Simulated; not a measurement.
Harmonic frequencies (cm⁻¹) at PBE0-D4/def2-TZVP from the program: 97, 139, 281, 327, 383, 452, 494, 634, 693, 777, 781, 829, 867, 920, 963, 1046, 1071, 1074, 1185, 1195, 1225, 1259, 1287, 1310, 1353, 1380, 1439, 1453, 1466, 1479, 1824, 3031, 3043, 3047, 3052, 3097, 3118, 3130, 3154.

Q: Which molecule is it?
A. `Cl/C=C/Cl`
B. `O=C1CCCSC1`
C. `CC(I)CI`
D. `CON`

A: B.

Wall times of runs on species here: PBE0-D4/def2-TZVP vibrational analysis (4 runs), 38 s to 2.3 min each. They ran on 2 to 4 threads of AMD EPYC 7R13 or Arm Neoverse V1, plus one NVIDIA H100 GPU for 2 of the runs. Shared hosts and GPUs; development build.
